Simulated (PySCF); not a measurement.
Compound: C₆H₅NO₂.
Structure used (PBE0-D3(BJ)/def2-SVP), in Å, numbered top down from 1:
```
atom  x, y, z in Å
O1     2.2241   -1.2755    0.8964
C2     1.5294   -1.8512    0.1170
O3     0.3925   -1.4078   -0.4474
C4    -0.1849   -0.1835   -0.2144
C5    -1.3549    0.0550   -0.9351
C6    -2.0024    1.2715   -0.7515
N7    -1.5687    2.2219    0.0740
C8    -0.4526    1.9755    0.7503
C9     0.2907    0.7967    0.6560
H10    1.7201   -2.8708   -0.2749
H11   -1.7368   -0.7044   -1.6191
H12   -2.9236    1.4845   -1.3056
H13   -0.1057    2.7660    1.4257
H14    1.1986    0.6535    1.2355
```

Method used: PySCF 2.14.0, density-fitted response routines, TDDFT wB97X-D/def2-SVPD, vertical, gas phase, core orbitals frozen in the response.

Transition dipole moments from the ground state, in atomic units and in the frame of the coordinates above (overall signs are arbitrary), for the states with f of 0.002 or more among the lowest 9:

```json
{"state": "S1", "E (eV)": "5.105", "μx": "-0.074", "μy": "-0.056", "μz": "0.101"}
{"state": "S3", "E (eV)": "5.554", "μx": "-0.255", "μy": "-0.132", "μz": "-0.261"}
{"state": "S4", "E (eV)": "5.685", "μx": "0.084", "μy": "0.061", "μz": "-0.107"}
{"state": "S5", "E (eV)": "6.132", "μx": "0.612", "μy": "-0.559", "μz": "0.135"}
{"state": "S6", "E (eV)": "6.858", "μx": "0.597", "μy": "-1.434", "μz": "-0.345"}
{"state": "S7", "E (eV)": "7.043", "μx": "-1.317", "μy": "0.339", "μz": "-0.772"}
{"state": "S9", "E (eV)": "7.797", "μx": "0.444", "μy": "0.405", "μz": "0.537"}
```

Problem. What oscillator strength does each state have?

Solution. f = (2/3) ΔE |μ|² with ΔE in hartree (27.2114 eV).

```tsv
state	|μ|² (au)	|μ| (D)	f
S1	0.019	0.35	0.002
S3	0.150	0.99	0.020
S4	0.022	0.38	0.003
S5	0.705	2.13	0.106
S6	2.532	4.04	0.425
S7	2.447	3.98	0.422
S9	0.650	2.05	0.124
```

Problem. What is the point group, and which symmetry does each of these states have?

Solution. Cs. Polarised normal to the mirror plane, so A″: S1 and S4. Polarised in the mirror plane, so A′: S3, S5, S6, S7 and S9.

Problem. What angle do the transition dipoles of S6 and S7 make?

Solution. |cos θ| = |μa·μb| / (|μa| |μb|) = 0.40, so θ ≈ 66° (taken between 0 and 90°, since the signs are arbitrary).

Problem. How is the summed strength of these states shared among x, y and z?

Solution. (2/3) Σ ΔE μα² gives 0.464 for x, 0.447 for y and 0.193 for z, 1.104 in all.

The vertical ionisation energy (ΔSCF) is 9.71 eV, 1.91 eV above S9.

On one thread, Arm Neoverse V1 (shared host), this took 3.7 min of wall time.

One conformer stands for the species.
